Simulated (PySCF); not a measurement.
Geometry (Å), atoms numbered from 1 in this order:
```xyz
17

Ru   -0.407    0.004   -0.408
C    -0.348   -0.027    1.782
H    -1.228   -0.527    2.210
H    -0.308    0.989    2.198
H     0.555   -0.560    2.112
C    -0.248   -0.001   -2.340
O    -0.116   -0.007   -3.472
C     1.782    0.008   -0.307
H     2.228    0.600   -1.119
H     2.191   -1.009   -0.378
H     2.098    0.434    0.654
C    -2.342    0.035   -0.297
O    -3.477    0.060   -0.197
C    -0.167    1.906   -0.198
O     0.037    3.009   -0.008
C    -0.226   -1.904   -0.184
O    -0.053   -3.011    0.014
```

[PySCF 2.14.0 with density-fitted response routines: structure optimised with PBE0-D3(BJ)/def2-SVP; GIAO PBE0/pcSseg-1 (def2-TZVP on Ru) shieldings; scalar relativity only through the core potential; one computed conformer; equivalent nuclei averaged; in vacuum]

δ = σ(ref) − σ, references computed at the same level: TMS for 13C, 1H; 17O vs H2O.

| atoms | nucleus | count | δ (ppm) |
| --- | --- | --- | --- |
| H3/H4/H5/H9/H10/H11 | 1H | 6 | -0.19 |
| C6/C12 | 13C | 2 | ? |
| O7/O13 | 17O | 2 | 407.7 |
| O15/O17 | 17O | 2 | 417.0 |
| C2/C8 | 13C | 2 | -9.1 |
| C14/C16 | 13C | 2 | ? |

Fill in the missing shifts.

Answers


- C14/C16: 220.3 ppm, carbon bonded to O, Ru
- C6/C12: 210.4 ppm, carbon bonded to O, Ru

Ru is described by an effective core potential, so it has no shielding of its own here; spin–orbit effects on the atoms bonded to it, which can be large, are absent, and the values of these neighbours are rough. Shifts are as computed, not scaled to solution data. Of 1309 compounds with measured shifts, 239 miss one by over three times the rms of a fit or turn the order of signals round; such compounds aren't used in these exercises. Unscaled 17O shifts of doubly bonded oxygen tend to come out too high, by tens of ppm or more. Experimental scales use liquid or dissolved standards, which lie at an offset from isolated H2O (liquid H2O: subtract about 36 ppm).

Timing: the PBE0/pcSseg-1 Ru:def2-TZVP NMR shielding run behind this (17 atoms in its input) needed 73 s on one thread of Arm Neoverse V2, with a peak memory of 1.3 GiB. The host was shared, so the time is rough.
